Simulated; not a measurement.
Isolated molecules relaxed with PBE0-D4/def2-TZVP; ΔE leaves out vibrations. CCSD(T)/CBS adds triple-zeta CCSD(T) − MP2 to the extrapolated MP2 energy (def2 sets, frozen cores). DFT in def2-TZVPP. For Se outer-core shells are correlated without core-valence functions, which leaves a few kJ/mol of doubt a bond. Scalar relativity is left out up to krypton. One conformer a species, not always the lowest.

Consider the redistribution: `[NH2][AlH][BH]F` + `NC#C[SeH]` → `FB[SeH]` + `NC#[C][AlH][NH2]`.

| level | ΔE (kcal/mol) |
| --- | --- |
| r2SCAN-D4 | -56.2 |
| CAM-B3LYP-D4 | -53.5 |
| r2SCANh | -56.3 |
| r2SCAN0 | -56.3 |
| HF/def2-SVP | -56.4 |
| MP2/def2-TZVPP | -56.5 |
| HF/def2-QZVPP | -55.6 |
| CCSD/CBS(def2) | -55.2 |

**Question.** What does CCSD(T)/CBS give? (An estimate is asked.)

**Answer.** The calculation gave: -55.3 kcal/mol. The listed levels differ from it by -0.9, 1.8, -1.0, -1.0, -1.1, -1.2, -0.3, 0.1 kcal/mol.

Largest T1 diagnostic among the species: 0.014.

From BLYP to BHLYP (50 % exact exchange), in def2-TZVPP and without D4, ΔE moves by −2.8 kcal/mol. Leaving LDA and LC-ωPBE aside and taking each functional with its dispersion term where it has one, the values, not all of them listed here, spread over 6.1 kcal/mol, from B97M-V to revPBE-D4. LDA lies −0.8 kcal/mol from PBE without D4.

CCSD(T)/CBS has its own doubt, a few kJ/mol and more with outer-core shells, so smaller differences from it don't rank the levels.

Wall-clock times of runs on species here (5 to 10 atoms): revPBE-D4/def2-TZVPP single point (4 runs), 1.2 to 3.4 s each; CCSD(T)/def2-SVP single point (4 runs), 1.6 to 7.5 s each; B97M-V/def2-TZVPP single point (4 runs), 5.5 to 16 s each; PBE0-D4/def2-TZVP vibrational analysis (4 runs), 41 s to 3.8 min each. They ran on 2 threads of AMD EPYC 7B13 or Arm Neoverse V1 (where recorded). Some hosts were shared, so the times are rough. The program was a development build.
